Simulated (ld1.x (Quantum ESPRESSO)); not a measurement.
# Building the RRKJ potential for zirconium (Zr) (PBEsol, scalar-relativistic).

The input file (ld1.x (Quantum ESPRESSO) 7.5):

```
&input
   title='Zr', zed=40., rel=1, dft='PBESOL', iswitch=3,
   config='[Kr] 4d3 5s1 5p0',
   nld=3, rlderiv=2.05, eminld=-6.0, emaxld=5.0, deld=0.02
 /
 &inputp
   pseudotype=2, tm=.false., rho0=0.02, lloc=1,
   nlcc=.false.,
   file_pseudopw='Zr.UPF', file_wfcaegen='ae.wfc', file_wfcncgen='nc.wfc', file_beta='beta', file_chi='chi'
 /
3
4S  1  0   2.00   0.00  1.45  1.45  0.0
4D  3  2   3.00   0.00  1.90  1.90  0.0
4P  2  1   6.00   0.00  1.55  1.55  0.0
 &test
   configts(1)='4s2 4p6 4d3 5s1 5p0'
 /
```

Command:

```bash
ld1.x < Zr.in > Zr.out
```

Resulting log (shortened: banner, matrices, multipoles, cross overlaps and the repeated all-electron block are left out):

```
Program LD1 v.7.5
     --------------------------- All-electron run ----------------------------

     Zr
     scalar relativistic calculation

     atomic number is 40.00
     dft =PBESOL   lsd =0 sic =0 latt =0  beta=0.20 tr2=1.0E-14
     Exchange-correlation= PBESOL
                           (   1   4  10   8   0   0   0)
     mesh =1225 r(mesh) = 100.59681 a.u. xmin = -7.00 dx = 0.01250
     1 Ry =  13.60569312 eV, c = 137.03599908

     n l     nl                  e(Ry)          e(Ha)          e(eV)
     1 0     1S 1( 2.00)     -1309.1073      -654.5536    -17811.3119
     2 0     2S 1( 2.00)      -181.2553       -90.6277     -2466.1043
     2 1     2P 1( 6.00)      -161.6534       -80.8267     -2199.4068
     3 0     3S 1( 2.00)       -29.5486       -14.7743      -402.0289
     3 1     3P 1( 6.00)       -23.1641       -11.5820      -315.1635
     4 0     4S 1( 2.00)        -3.8497        -1.9249       -52.3782
     4 1     4P 1( 6.00)        -2.2403        -1.1202       -30.4810
     3 2     3D 1(10.00)       -12.6763        -6.3382      -172.4699
     4 2     4D 1( 3.00)        -0.1724        -0.0862        -2.3460
     5 0     5S 1( 1.00)        -0.2844        -0.1422        -3.8696
     5 1     5P 1( 0.00)        -0.0849        -0.0424        -1.1548

     final scf error:  7.4E-15 reached in  31 iterations

     Etot =   -7192.879481 Ry,   -3596.439741 Ha,  -97864.110891 eV

     Ekin =    7395.215352 Ry,    3697.607676 Ha,  100617.030665 eV
     Encl =  -17329.836473 Ry,   -8664.918237 Ha, -235784.436924 eV
     Eh   =    2965.560247 Ry,    1482.780124 Ha,   40348.502665 eV
     Exc  =    -223.818608 Ry,    -111.909304 Ha,   -3045.207297 eV

     normalization and overlap integrals

     s(1S/1S) =  1.000000  <r> =   0.0371  <r2> =    0.0019  r(max) =   0.0241
     s(2S/2S) =  1.000000  <r> =   0.1627  <r2> =    0.0312  r(max) =   0.1368
     s(2P/2P) =  1.000000  <r> =   0.1418  <r2> =    0.0246  r(max) =   0.1093
     s(3S/3S) =  1.000000  <r> =   0.4588  <r2> =    0.2414  r(max) =   0.4060
     s(3P/3P) =  1.000000  <r> =   0.4624  <r2> =    0.2492  r(max) =   0.4010
     s(4S/4S) =  1.000000  <r> =   1.2169  <r2> =    1.6817  r(max) =   1.0764
     s(4P/4P) =  1.000000  <r> =   1.3788  <r2> =    2.1878  r(max) =   1.1748
     s(3D/3D) =  1.000000  <r> =   0.4527  <r2> =    0.2479  r(max) =   0.3451
     s(4D/4D) =  1.000000  <r> =   2.5149  <r2> =    8.1511  r(max) =   1.6464
     s(5S/5S) =  1.000000  <r> =   3.8738  <r2> =   17.2069  r(max) =   3.2337
     s(5P/5P) =  1.000000  <r> =   5.5363  <r2> =   35.9683  r(max) =   4.3650

     ------------------------ End of All-electron run ------------------------

     --------------------- Generating NC pseudopotential ---------------------

      Generating local pot.: lloc=1, matching radius rcloc =   1.5500

      Wfc   4S  rcut= 1.435  Estimated cut-off energy=       24.22 Ry
      Using 4 Bessel functions for this wfc, rho(0) = 0.020
      This function has    0 nodes for 0 < r <    1.435

      Wfc   4D  rcut= 1.889  Estimated cut-off energy=       64.66 Ry
      This function has    0 nodes for 0 < r <    1.889

     ------------------- End of pseudopotential generation -------------------

     Computing logarithmic derivative in   2.04908
     Message from routine compute phi:
     negative determinant

      ld=  -0.181385 f2ae -0.090670 faenor  0.564951
     Message from routine run_pseudo:
     Warning: convergence not achieved
     Computing logarithmic derivative in   2.04908
     Computing the partial wave expansion
     R is outside the sphere for l=    0 j= 0.00
       no projector for channel:   1
     R is outside the sphere for l=    2 j= 0.00

     ---------------------- Testing the pseudopotential ----------------------

     Zr
     scalar relativistic calculation

     atomic number is 40.00   valence charge is 12.00
     dft =PBESOL   lsd =0 sic =0 latt =0  beta=0.20 tr2=1.0E-14
     mesh =1225 r(mesh) = 100.59681 xmin = -7.00 dx = 0.01250

     n l     nl             e AE (Ry)        e PS (Ry)    De AE-PS (Ry)
     1 0     4S   1( 2.00)       -3.84973       -3.84973        0.00001
     2 1     4P   1( 6.00)       -2.24031       -2.24033        0.00002
     3 2     4D   1( 3.00)       -0.17243       -0.17243       -0.00000
     2 0     5S   1( 1.00)       -0.28441       -0.28569        0.00128
     3 1     5P   1( 0.00)       -0.08488       -0.08573        0.00085

     eps = 4.3E-12  iter =201

     Etot =   -7192.879481 Ry,   -3596.439741 Ha,  -97864.110891 eV
     Etotps =   -93.507256 Ry,     -46.753628 Ha,   -1272.231035 eV

     Ekin =      29.293499 Ry,      14.646750 Ha,     398.558365 eV
     Encl =    -186.703722 Ry,     -93.351861 Ha,   -2540.233546 eV
     Ehrt =      75.027547 Ry,      37.513773 Ha,    1020.801774 eV
     Ecxc =     -11.343328 Ry,      -5.671664 Ha,    -154.333836 eV
     Epseu=       0.218747 Ry,       0.109374 Ha,       2.976208 eV

     ---------------------- End of pseudopotential test ----------------------
```

Generation and configuration tests took about 3.2 s on one core of a shared server CPU.

Transferability test of the new file with ld1.x, input:

```
&input
   title='Zr', zed=40., rel=1, dft='PBESOL', iswitch=2,
   config='[Kr] 4d3 5s1 5p0'
 /
 &test
   file_pseudo='Zr.UPF', nconf=8,
   configts(1)='4s2 4p6 4d3 5s1 5p0',
   configts(2)='4s2 4p6 4d2 5s2 5p0',
   configts(3)='4s2 4p6 4d2 5s1 5p0',
   configts(4)='4s2 4p6 4d2 5s0 5p0',
   configts(5)='4s2 4p6 4d3 5s0 5p0',
   configts(6)='4s2 4p6 4d2 5s0 5p1',
   configts(7)='4s2 4p6 4d2 5s1 5p1',
   configts(8)='4s2 4p6 4d2 5s1.5 5p0'
 /
```

```bash
ld1.x < Zr.test.in > Zr.test.out
```

Pseudopotential blocks of its output, shortened (energy terms left out; the distinct warnings before each block abridged to one line each):

```
     Warning: convergence not achieved
     ---------------------- Testing the pseudopotential ----------------------

     n l     nl             e AE (Ry)        e PS (Ry)    De AE-PS (Ry)
     1 0     4S   1( 2.00)       -3.84973       -3.84973        0.00001
     2 1     4P   1( 6.00)       -2.24031       -2.24033        0.00002
     3 2     4D   1( 3.00)       -0.17243       -0.17243       -0.00000
     2 0     5S   1( 1.00)       -0.28441       -0.28569        0.00128
     3 1     5P   1( 0.00)       -0.08488       -0.08573        0.00085

     eps = 2.2E-12  iter =201

     Etot =   -7192.879481 Ry,   -3596.439741 Ha,  -97864.110891 eV
     Etotps =   -93.507256 Ry,     -46.753628 Ha,   -1272.231035 eV

     ---------------------- End of pseudopotential test ----------------------

          Warning: convergence not achieved
     ---------------------- Testing the pseudopotential ----------------------

     n l     nl             e AE (Ry)        e PS (Ry)    De AE-PS (Ry)
     1 0     4S   1( 2.00)       -4.00241       -4.00027       -0.00213
     2 1     4P   1( 6.00)       -2.38349       -2.38187       -0.00161
     3 2     4D   1( 2.00)       -0.26544       -0.26476       -0.00069
     2 0     5S   1( 2.00)       -0.32814       -0.32925        0.00111
     3 1     5P   1( 0.00)       -0.10682       -0.10777        0.00094

     eps = 1.2E-12  iter =201

     Etot =   -7192.968336 Ry,   -3596.484168 Ha,  -97865.319830 eV
     Etotps =   -93.597772 Ry,     -46.798886 Ha,   -1273.462563 eV
     dEtot_ae =      -0.088855 Ry
     dEtot_ps =      -0.090516 Ry,   Delta E=       0.001660 Ry

     ---------------------- End of pseudopotential test ----------------------

          Warning: convergence not achieved
     ---------------------- Testing the pseudopotential ----------------------

     n l     nl             e AE (Ry)        e PS (Ry)    De AE-PS (Ry)
     1 0     4S   1( 2.00)       -4.49426       -4.49317       -0.00109
     2 1     4P   1( 6.00)       -2.87558       -2.87488       -0.00071
     3 2     4D   1( 2.00)       -0.73531       -0.73518       -0.00013
     2 0     5S   1( 1.00)       -0.73321       -0.73509        0.00188
     3 1     5P   1( 0.00)       -0.45904       -0.46116        0.00212

     eps = 1.5E-12  iter =201

     Etot =   -7192.441299 Ry,   -3596.220650 Ha,  -97858.149121 eV
     Etotps =   -93.069188 Ry,     -46.534594 Ha,   -1266.270816 eV
     dEtot_ae =       0.438182 Ry
     dEtot_ps =       0.438068 Ry,   Delta E=       0.000114 Ry

     ---------------------- End of pseudopotential test ----------------------

          Warning: convergence not achieved
     ---------------------- Testing the pseudopotential ----------------------

     n l     nl             e AE (Ry)        e PS (Ry)    De AE-PS (Ry)
     1 0     4S   1( 2.00)       -5.06608       -5.06632        0.00025
     2 1     4P   1( 6.00)       -3.44544       -3.44590        0.00046
     3 2     4D   1( 2.00)       -1.26900       -1.26964        0.00065
     2 0     5S   1( 0.00)       -1.16888       -1.17191        0.00303
     3 1     5P   1( 0.00)       -0.84486       -0.84878        0.00392

     eps = 1.5E-11  iter =201

     Etot =   -7191.492496 Ry,   -3595.746248 Ha,  -97845.240004 eV
     Etotps =   -92.117848 Ry,     -46.058924 Ha,   -1253.327177 eV
     dEtot_ae =       1.386985 Ry
     dEtot_ps =       1.389408 Ry,   Delta E=      -0.002423 Ry

     ---------------------- End of pseudopotential test ----------------------

          Warning: convergence not achieved
     ---------------------- Testing the pseudopotential ----------------------

     n l     nl             e AE (Ry)        e PS (Ry)    De AE-PS (Ry)
     1 0     4S   1( 2.00)       -4.29208       -4.29350        0.00142
     2 1     4P   1( 6.00)       -2.68533       -2.68651        0.00118
     3 2     4D   1( 3.00)       -0.59860       -0.59928        0.00068
     2 0     5S   1( 0.00)       -0.65379       -0.65594        0.00215
     3 1     5P   1( 0.00)       -0.40065       -0.40266        0.00201

     eps = 9.9E-12  iter =201

     Etot =   -7192.413667 Ry,   -3596.206834 Ha,  -97857.773173 eV
     Etotps =   -93.039667 Ry,     -46.519833 Ha,   -1265.869152 eV
     dEtot_ae =       0.465814 Ry
     dEtot_ps =       0.467590 Ry,   Delta E=      -0.001776 Ry

     ---------------------- End of pseudopotential test ----------------------

          Warning: convergence not achieved
     ---------------------- Testing the pseudopotential ----------------------

     n l     nl             e AE (Ry)        e PS (Ry)    De AE-PS (Ry)
     1 0     4S   1( 2.00)       -4.58074       -4.57828       -0.00246
     2 1     4P   1( 6.00)       -2.96083       -2.95880       -0.00203
     3 2     4D   1( 2.00)       -0.80593       -0.80484       -0.00109
     2 0     5S   1( 0.00)       -0.78060       -0.78204        0.00144
     3 1     5P   1( 1.00)       -0.50431       -0.50605        0.00174

     eps = 3.4E-11  iter =201

     Etot =   -7192.166014 Ry,   -3596.083007 Ha,  -97854.403676 eV
     Etotps =   -92.794160 Ry,     -46.397080 Ha,   -1262.528861 eV
     dEtot_ae =       0.713467 Ry
     dEtot_ps =       0.713097 Ry,   Delta E=       0.000370 Ry

     ---------------------- End of pseudopotential test ----------------------

          Warning: convergence not achieved
     ---------------------- Testing the pseudopotential ----------------------

     n l     nl             e AE (Ry)        e PS (Ry)    De AE-PS (Ry)
     1 0     4S   1( 2.00)       -4.09374       -4.09076       -0.00298
     2 1     4P   1( 6.00)       -2.47435       -2.47188       -0.00246
     3 2     4D   1( 2.00)       -0.34271       -0.34132       -0.00139
     2 0     5S   1( 1.00)       -0.38094       -0.38172        0.00078
     3 1     5P   1( 1.00)       -0.15051       -0.15126        0.00074

     eps = 2.2E-12  iter =201

     Etot =   -7192.742435 Ry,   -3596.371218 Ha,  -97862.246288 eV
     Etotps =   -93.371747 Ry,     -46.685874 Ha,   -1270.387340 eV
     dEtot_ae =       0.137046 Ry
     dEtot_ps =       0.135509 Ry,   Delta E=       0.001537 Ry

     ---------------------- End of pseudopotential test ----------------------

          Warning: convergence not achieved
     ---------------------- Testing the pseudopotential ----------------------

     n l     nl             e AE (Ry)        e PS (Ry)    De AE-PS (Ry)
     1 0     4S   1( 2.00)       -4.23717       -4.23552       -0.00165
     2 1     4P   1( 6.00)       -2.61858       -2.61739       -0.00119
     3 2     4D   1( 2.00)       -0.49111       -0.49068       -0.00043
     2 0     5S   1( 1.50)       -0.52533       -0.52679        0.00146
     3 1     5P   1( 0.00)       -0.27673       -0.27821        0.00148

     eps = 5.0E-13  iter =201

     Etot =   -7192.755536 Ry,   -3596.377768 Ha,  -97862.424528 eV
     Etotps =   -93.384297 Ry,     -46.692148 Ha,   -1270.558085 eV
     dEtot_ae =       0.123945 Ry
     dEtot_ps =       0.122960 Ry,   Delta E=       0.000986 Ry

     ---------------------- End of pseudopotential test ----------------------
```
